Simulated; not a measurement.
Total energies of Ti(C5H4Cl)Cl3 (C₅H₄Cl₄Ti) from the program at B3LYP-D4/def2-TZVP, gas phase (1 Eh = 27.2114 eV = 2625.5 kJ/mol). The reference geometry is relaxed at r2SCAN-D4/def2-SVP.

```xyz
14

Ti   -0.961   -0.372    0.700
C    -0.050    0.687   -1.227
Cl   -1.111    1.361   -2.393
C     0.417   -0.655   -1.217
C     1.219   -0.807   -0.059
C     1.246    0.435    0.634
C     0.460    1.366   -0.086
H     0.160   -1.420   -1.948
H     1.690   -1.733    0.272
H     1.742    0.622    1.587
H     0.239    2.396    0.188
Cl   -2.296    1.293    1.274
Cl   -0.468   -1.368    2.612
Cl   -2.287   -1.805   -0.337
```

| state | geometry | energy (Eh) |
| --- | --- | --- |
| charge 0 singlet | reference | -2883.66112 |
| charge 1 doublet | reference | -2883.32007 |
| charge -1 doublet | reference | -2883.72994 |
| free Ti atom (triplet) | – | -849.36706 |
| free C atom (triplet) | – | -37.85948 |
| free Cl atom (doublet) | – | -460.16697 |
| free H atom (doublet) | – | -0.50215 |

B3LYP takes the VWN-RPA correlation.

Task: Work out the vertical ionisation energy to the doublet.

Result: E(charge 1 doublet) − E(charge 0 singlet) = -2883.32007 − (-2883.66112) = 0.34105 Eh = 9.28 eV. For comparison, −ε of the highest occupied level is 7.48 eV at this level, 1.80 eV less.

Task: Work out the vertical electron affinity, to the doublet.

Result: E(charge 0 singlet) − E(charge -1 doublet) = -2883.66112 − (-2883.72994) = 0.06882 Eh = 1.87 eV. The basis lacks diffuse functions, which makes affinities too small.

Task: Give the fundamental gap IE − EA, the Mulliken electronegativity (IE + EA)/2 and the hardness (IE − EA)/2.

Result: From the values in Eh: IE − EA = 0.34105 − 0.06882 = 0.27223 Eh = 7.41 eV; (IE + EA)/2 = 5.58 eV; (IE − EA)/2 = 3.70 eV. The HOMO–LUMO gap of the same run is 4.25 eV, 3.16 eV smaller than the fundamental gap.

Task: What is the binding energy per atom against free atoms?

Result: Atoms: 1 × (-849.36706) + 5 × (-37.85948) + 4 × (-460.16697) + 4 × (-0.50215) = -2881.34094 Eh. Binding: -2881.34094 − (-2883.66112) = 2.32018 Eh = 63.14 eV, or 4.51 eV for each of 14 atoms (no zero-point energy, no counterpoise term).

Timing: 3 timed runs behind this (B3LYP-D4/def2-TZVP single point; inputs of 14 atoms) took 42 s to 2 min of wall time each, on 4 threads of Intel Xeon at 2.5 GHz. Launch command: `dft run in.yaml --threads 4 --pin off --events-out ev --progress --plain --max-ram 6963MiB`. The hosts were shared, and the program was a development build.
